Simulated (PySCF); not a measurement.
CH8N2Si3, SMILES C1(=N[Si@H]([SiH2]1)N)[SiH3].

Geometry: B3LYP-D3(BJ)/def2-SVP. The structure was generated by enumeration; whether it is a known compound was not checked. The values are those of a single conformer.

Two levels are set side by side: PBE/def2-TZVP (PySCF) and M06-2X/def2-TZVP (PySCF). Same geometry, gas phase. Differences are taken from unrounded values.

| quantity | PBE |
|---|---|
| orbital gap (eV) | 2.58 |
| highest occupied level (eV) | -5.02 |
| lowest empty level (eV) | -2.44 |
| dipole moment (D) | 1.82 |
| mean polarisability (bohr³) | 113.7 |

Task: These are the PBE values. What does M06-2X give? (The exact figures need the calculation; the answer reports its results.)

Result: 
| quantity | M06-2X | PBE minus M06-2X |
|---|---|---|
| orbital gap (eV) | 7.01 | -4.43 |
| highest occupied level (eV) | -7.37 | 2.35 |
| lowest empty level (eV) | -0.36 | -2.08 |
| dipole moment (D) | 1.74 | 0.08 |
| mean polarisability (bohr³) | 106.7 | 7.0 |

PBE's occupied levels lie high since its potential decays too fast outside the molecule; exact exchange lowers them and widens the gap. Loosely held outer electrons make PBE densities more polarisable. Differences between two approximate levels are no errors against the true value.

Rough cost on one machine, each run with all the roots and properties that it gave: M06-2X against PBE about 3 times.
